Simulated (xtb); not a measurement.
xtb input (GFN2-xTB):

```bash
xtb mol.xyz --gfn 2 --ohess tight --chrg -1 --uhf 1
```
mol.xyz:
```
3

In    -0.96955772    -0.86468242    -0.85139571
O      0.18008173     0.14332222     0.15232931
H      0.74041638     0.74946767     0.67827008
```

Output:

```
           -------------------------------------------------
          |                Calculation Setup                |
           -------------------------------------------------

           -------------------------------------------------
          |                 G F N 2 - x T B                 |
           -------------------------------------------------

        Reference                      10.1021/acs.jctc.8b01176
      * Hamiltonian:
        H0-scaling (s, p, d)           1.850000    2.230000    2.230000
        zeta-weighting                 0.500000
      * Dispersion:
        s8                             2.700000
        a1                             0.520000
        a2                             5.000000
        s9                             5.000000
      * Repulsion:
        kExp                           1.500000    1.000000
        rExp                           1.000000
      * Coulomb:
        alpha                          2.000000
        third order                    shell-resolved
        anisotropic                    true
        a3                             3.000000
        a5                             4.000000
        cn-shift                       1.200000
        cn-exp                         4.000000
        max-rad                        5.000000

          ...................................................
          :                      SETUP                      :
          :.................................................:
          :  # basis functions                  15          :
          :  # atomic orbitals                  14          :
          :  # shells                            6          :
          :  # electrons                        11          :
          :  max. iterations                   250          :
          :  Hamiltonian                  GFN2-xTB          :
          :  restarted?                      false          :
          :  GBSA solvation                  false          :
          :  PC potential                    false          :
          :  electronic temp.          300.0000000     K    :
          :  accuracy                    1.0000000          :
          :  -> integral cutoff          0.2500000E+02      :
          :  -> integral neglect         0.1000000E-07      :
          :  -> SCF convergence          0.1000000E-05 Eh   :
          :  -> wf. convergence          0.1000000E-03 e    :
          :  Broyden damping             0.4000000          :
          :  net charge                         -1          :
          :  unpaired electrons                  1          :
          ...................................................

 iter      E             dE          RMSdq      gap      omega  full diag
   1     -5.8966089 -0.589661E+01  0.674E+00    0.00       0.0  T
   2     -5.9059856 -0.937668E-02  0.487E+00    0.00       1.0  T
   3     -5.9070107 -0.102512E-02  0.324E+00    0.01       1.0  T
   4     -5.9073579 -0.347167E-03  0.108E+00    0.01       1.0  T
   5     -5.9073986 -0.406689E-04  0.316E-01    0.01       1.0  T
   6     -5.9074017 -0.314881E-05  0.827E-02    0.01       1.0  T
[...]
                 x           y           z       tot (Debye)
 q only:        0.524       1.107       0.665
   full:        0.676       1.350       0.833       4.382
molecular quadrupole (traceless):
                xx          xy          yy          xz          yz          zz
 q only:       -1.661      -2.020       1.453      -3.160      -1.558       0.209
  q+dip:       -2.274      -2.456       2.009      -4.075      -1.862       0.265
   full:       -2.619      -0.957       0.597      -5.378      -2.276       2.022

           -------------------------------------------------
          |                Geometry Summary                 |
           -------------------------------------------------

      molecular mass/u    :      131.8254323
   center of mass at/Å    :       -0.9091780      -0.7215515      -0.7698313
  moments of inertia/u·Å² :        0.6522404E+00   0.7673555E+02   0.7738779E+02
rotational constants/cm⁻¹ :        0.2584574E+02   0.2196848E+00   0.2178332E+00

 * 1 selected distances

     #   Z          #   Z                                           value/Å
     2   8 O        3   1 H                                       0.9568030 (max)

 * 1 distinct bonds (by element types)

   Z      Z             #   av. dist./Å        max./Å        min./Å
   1 H    8 O           1     0.9568030     0.9568030     0.9568030

           -------------------------------------------------
          |               Frequency Printout                |
           -------------------------------------------------
 projected vibrational frequencies (cm⁻¹)
eigval :       -0.00    -0.00    -0.00    -0.00    -0.00     0.00
eigval :      290.64   444.26  3627.59
 reduced masses (amu)
   1:  1.57   2: 17.72   3: 16.43   4: 99.69   5:113.52   6:114.13   7: 27.43   8:  3.08
   9:  1.90
 IR intensities (km·mol⁻¹)
   1: 69.98   2: 14.31   3: 26.55   4:  7.25   5:  2.70   6:  2.85   7:161.07   8: 29.85
   9: 52.32
 Raman intensities (Ä⁴*amu⁻¹)
   1:  0.00   2:  0.00   3:  0.00   4:  0.00   5:  0.00   6:  0.00   7:  0.00   8:  0.00
   9:  0.00
 output can be read by thermo (or use thermo option).
 writing <g98.out> molden fake output.
 recommended (thermochemical) frequency scaling factor: 1.0
           -------------------------------------------------
          |             Thermodynamic Functions             |
           -------------------------------------------------

cs  symmetry found (for desy threshold:  0.10E+00) used in thermo

          ...................................................
          :                      SETUP                      :
          :.................................................:
          :  # frequencies                           3      :
          :  # imaginary freq.                       0      :
          :  linear?                             false      :
          :  only rotor calc.                    false      :
          :  symmetry                               cs      :
          :  rotational number                       1      :
          :  scaling factor                  1.0000000      :
          :  rotor cutoff                   50.0000000 cm⁻¹ :
          :  imag. cutoff                  -20.0000000 cm⁻¹ :
          :.................................................:

    mode    ω/cm⁻¹     T·S(HO)/kcal·mol⁻¹    T·S(FR)/kcal·mol⁻¹   T·S(vib)
   ------------------------------------------------------------------------
       1    290.64    -0.43835 ( 99.91%)    -0.53482 (  0.09%)    -0.43844
   ------------------------------------------------------------------------

   temp. (K)  partition function   enthalpy   heat capacity  entropy
                                   cal/mol     cal/K/mol   cal/K/mol   J/K/mol
 298.15  VIB   1.50                  439.722      3.064      2.284
         ROT  0.475E+04              888.752      2.981     19.807
         INT  0.714E+04             1328.475      6.045     22.091
         TR   0.146E+28             1481.254      4.968     40.523
         TOT                        2809.7286    11.0132    62.6138   261.9762
Note: The following floating-point exceptions are signalling: IEEE_DENORMAL
normal termination of xtb

       T/K    H(0)-H(T)+PV         H(T)/Eh          T*S/Eh         G(T)/Eh
   ------------------------------------------------------------------------
    298.15    0.447759E-02    0.144161E-01    0.297498E-01   -0.153338E-01
   ------------------------------------------------------------------------

         :::::::::::::::::::::::::::::::::::::::::::::::::::::
         ::                  THERMODYNAMIC                  ::
         :::::::::::::::::::::::::::::::::::::::::::::::::::::
         :: total free energy          -5.920884281777 Eh   ::
         ::.................................................::
         :: total energy               -5.905550497707 Eh   ::
         :: zero point energy           0.009938477210 Eh   ::
         :: G(RRHO) w/o ZPVE           -0.025272261280 Eh   ::
         :: G(RRHO) contrib.           -0.015333784070 Eh   ::
         :::::::::::::::::::::::::::::::::::::::::::::::::::::

optimized geometry written to: xtbopt.xyz

           -------------------------------------------------
          | TOTAL ENERGY               -5.905550497707 Eh   |
          | TOTAL ENTHALPY             -5.891134432903 Eh   |
          | TOTAL FREE ENERGY          -5.920884281777 Eh   |
          | GRADIENT NORM               0.000286193757 Eh/α |
          | HOMO-LUMO GAP               0.121166147944 eV   |
           -------------------------------------------------

------------------------------------------------------------------------
------------------------------------------------------------------------
 total:
 SCF:
 ANC optimizer:
 analytical hessian:
```
